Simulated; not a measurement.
Someone proposes this structure and relaxes it. SnH3(NH2), start shape: square pyramidal with the centre at the apex.

```xyz
7

Sn    -0.7537     0.0000     0.7728
N      1.1996     0.0000    -0.1380
H      2.0561     0.0000     0.3972
H      1.3401     0.0000    -1.1382
H     -0.7537     1.5812     0.0354
H     -2.3348     0.0000     0.0354
H     -0.7537    -1.5812     0.0354
```
Charge 0, spin multiplicity 1.

Method: PBE-D3(BJ)/def2-TZVP with def2 ECPs, restricted.

After 17 energy evaluations the energy has fallen by 104.6 kcal/mol and the intended bonds are there, in a shape that is tetrahedral. The end point (Cs): minimum.

Final geometry:
```xyz
7

Sn    -0.7100    -0.0068     0.2884
N      1.1229    -0.2983    -0.6097
H      1.8779    -0.2460     0.0791
H      1.3130     0.4372    -1.2954
H     -0.8643     1.5112     1.1073
H     -1.8617    -0.1028    -0.9819
H     -0.8780    -1.2945     1.4122
```

Bonds are judged by distance (1.2 times the sum of covalent radii, 1.32 for bridging hydrogen, 1.5 where pieces are held stiffly; atoms across a flat four-ring of two O, N, S or halogen bridges, and doubly bridged s-block atoms, are not joined).
